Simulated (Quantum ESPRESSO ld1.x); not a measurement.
Question: The mean radii <r> (bohr) of the occupied orbitals of an atom or ion are listed with their occupations. Method: scalar-relativistic Kohn-Sham, LDA (Slater exchange, Perdew-Zunger correlation), spin-polarised, spherical densities, point nucleus; computed with ld1.x of Quantum ESPRESSO 7.5.

| orbital | occ. | <r> |
|---|---|---|
| 1s up | 1 | 0.01480 |
| 1s down | 1 | 0.01480 |
| 2s up | 1 | 0.06221 |
| 2s down | 1 | 0.06221 |
| 2p up | 3 | 0.05720 |
| 2p down | 3 | 0.05720 |
| 3s up | 1 | 0.1605 |
| 3s down | 1 | 0.1605 |
| 3p up | 3 | 0.1636 |
| 3p down | 3 | 0.1636 |
| 3d up | 5 | 0.1484 |
| 3d down | 5 | 0.1484 |
| 4s up | 1 | 0.3503 |
| 4s down | 1 | 0.3503 |
| 4p up | 3 | 0.3754 |
| 4p down | 3 | 0.3754 |
| 4d up | 5 | 0.3916 |
| 4d down | 5 | 0.3916 |
| 4f up | 7 | 0.3972 |
| 4f down | 7 | 0.3971 |
| 5s up | 1 | 0.7489 |
| 5s down | 1 | 0.7488 |
| 5p up | 3 | 0.8469 |
| 5p down | 3 | 0.8463 |
| 5d up | 5 | 1.032 |
| 5d down | 5 | 1.028 |
| 6s up | 1 | 1.707 |
| 6s down | 1 | 1.702 |
| 6p up | 3 | 2.068 |
| 6p down | 1 | 2.075 |

Name the element and its charge. Open shells, if any, are filled with parallel spins first.

Answer: Z = 87, francium, charge +3: Fr3+ in [Hg] 6p4. The 1s radius gives Z: for a bare nucleus <r> = (2 gamma + 1)/(2Z) with gamma = sqrt(1 - (Z/c)^2), 0.01463 bohr for Z = 87, and screening makes it slightly larger (0.01480 here). The occupations add up to 84, and the charge is Z minus that.

The calculation behind this needed 1.1 s on one thread (processor not recorded).
